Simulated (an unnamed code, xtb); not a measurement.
One start relaxed at several levels (xtb for GFN2-xTB, else the unnamed code in def2-TZVP; correlated levels with the program's default frozen cores; the unnamed code runs unrestricted): [AsH3]+, start shape: pyramidal, angles summing to 284°.

```xyz
4

As     0.1871     0.3967     0.4176
H     -0.1306     0.8184    -1.0118
H     -1.0910    -0.4148     0.5902
H      1.0344    -0.8004     0.0040
```
Charge +1, spin multiplicity 2.

Bonds are judged by distance (1.2 times the sum of covalent radii, 1.32 for bridging hydrogen, 1.5 where pieces are held stiffly; atoms across a flat four-ring of two O, N, S or halogen bridges, and doubly bridged s-block atoms, are not joined).

The multiplicity alone is fixed; the levels may sit in different spatial states.

| level | first stationary point | lowering from it (kcal/mol) | final structure | point group | As–H bonds (Å) | lowest mode (cm⁻¹) | rough cost (core-s, shared machine) |
|---|---|---|---|---|---|---|---|
| GFN2-xTB | minimum | 0.0 | same bonds, pyramidal, angles summing to 322° | C3v | 1.497 | 750 | - |
| HF | minimum | 0.0 | same bonds, pyramidal, angles summing to 337° | C3v | 1.483 | 794 | 10 |
| MP2 | minimum | 0.0 | same bonds, pyramidal, angles summing to 338° | C3v | 1.485 | 704 | 30 |
| CCSD(T) | minimum | 0.0 | same bonds, pyramidal, angles summing to 338° | C3v | 1.493 | 689 | 300 |

GFN2-xTB: This xTB method has no spin polarisation; the multiplicity only sets the occupations.
HF: At the end point <S²> = 0.76.
MP2, CCSD(T): At the end point <S²> of the reference = 0.76.
